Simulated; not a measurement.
All-electron atom: O+ in [He] 2s1.5 2p3 3s0.5 (fractional occupations, a model configuration).

All-electron calculation, Dirac Kohn-Sham, HCTH/407, spin-unpolarised, spherical densities, finite nucleus; open shells fill j = l - 1/2 first; Fermi nuclear charge, rms radius 2.6991 fm. Program: a radial shooting solver on a logarithmic mesh with Libxc functionals.

Energy parts (Ry):
total: -147.58309
kinetic: 147.25549
electron-nucleus: -340.23258
Hartree: 60.69180
exchange-correlation: -15.29779

Orbitals (lengths in bohr, moments of r in powers of bohr; <r^-3> diverges for s and p1/2):
orbital  occ.  eigenvalue (Ry)   <r^-3>   <1/r>
1s1/2       2        -39.74804        -   7.635
2s1/2     1.5         -3.31738        -   1.372
2p1/2       2         -2.18841        -   1.253
2p3/2       1         -2.18493    6.518   1.251
3s1/2     0.5         -0.58984        -  0.3571
3p1/2       0         -0.41577        -  0.2952
3p3/2       0         -0.41551   0.4863  0.2950
3d3/2       0         -0.23107  0.01930  0.2097
3d5/2       0         -0.23107  0.01930  0.2097

The highest occupied level is 3s1/2 at -8.025 eV. The density falls to 0.001 e/bohr^3 at r = 3.59 bohr. Summed over all electrons, <r^2> = 14.54 bohr^2, which gives a Langevin (diamagnetic) susceptibility term of -11.5 x 10^-6 cm^3/mol.

Run time: the calculation behind this needed 0.16 s on one thread (processor not recorded).
